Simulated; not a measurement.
One elementary step

Start structure (Si$_{2}$H$_{10}$O$_{3}$, singlet), relaxed at PBE0-D4/def2-TZVP:

```
15
angstrom
Si 0.5506 0.0119 -0.3739
H -0.7243 0.0032 0.3945
O 0.7242 -1.5224 -0.9652
Si 1.2406 -3.0286 -0.6305
H 0.4685 0.8751 -1.5725
H 1.7206 0.2889 0.4878
H -0.7652 2.5611 0.6763
O 0.1999 2.4814 0.5820
H -2.5388 1.2569 0.5712
O -2.5718 2.1919 0.7976
H 2.4907 -2.9925 0.1770
H 0.2063 -3.7768 0.1347
H 1.5031 -3.7409 -1.9061
H 0.4602 3.1585 -0.0459
H -2.9647 2.2324 1.6731
```

The step: Si₂H₆O ([SiH3][O][SiH3]) + H₂O + H₂O → Si₂H₆O₂ ([OH][SiH2][O][SiH3]) + H₂O + H₂; bonds formed: Si1–O8, H2–H9, H7–O10; bonds broken: Si1–H2, H7–O8, H9–O10. Computed with an electronic-structure code (basis: def2-TZVPP and def2-QZVPP); correlated methods freeze the cores. Extrapolation: Hartree–Fock as exp(−7.88 √X), correlation as X^−2.97. Energies below are by CCSD(T) at an estimated basis limit (MP2 extrapolated from triple and quadruple zeta, plus CCSD(T) − MP2 in triple zeta).

(1) What are the electronic barrier and the energy of the step, from the start structure to the end structure? (To be estimated.)

The T1 diagnostic stays at or below 0.012.

Answers

(1) By the calculation: Barrier 132.5 kJ/mol; step energy -80.0 kJ/mol (downhill); reverse barrier, their difference, 212.4 kJ/mol. Barrier and step energy count from the start structure, the reverse barrier from the end structure.

The saddle point: One imaginary mode of 1107i cm⁻¹.
| pair | start (Å) | saddle (Å) | end (Å) |
| --- | --- | --- | --- |
| Si1–O8 | 2.67 | 1.78 | 1.66 |
| H2–H9 | 2.21 | 1.17 | 0.75 |
| H7–O10 | 1.85 | 1.18 | 0.97 |
| Si1–H2 | 1.49 | 1.73 | 4.68 |
| H7–O8 | 0.97 | 1.22 | 1.98 |
| H9–O10 | 0.96 | 1.10 | 2.95 |

Zero-point energy (harmonic, PBE0-D4): ZPE is 272.4 kJ/mol at the start and 265.6 kJ/mol at the saddle, so the barrier goes from 132.5 to 125.6 kJ/mol.

Labels in which every atom is bracketed show which atoms are joined, not bond orders.

For scale, one of the runs: CCSD(T)/def2-TZVPP, 317 basis functions, launched by `dft run in.yaml --threads 8 --pin off --events-out ev --progress --plain --max-ram 19148MiB`. The run took 3.2 min on 8 CPU threads of an AMD EPYC 7B13 (shared host), with 12 GiB of host memory at its peak.
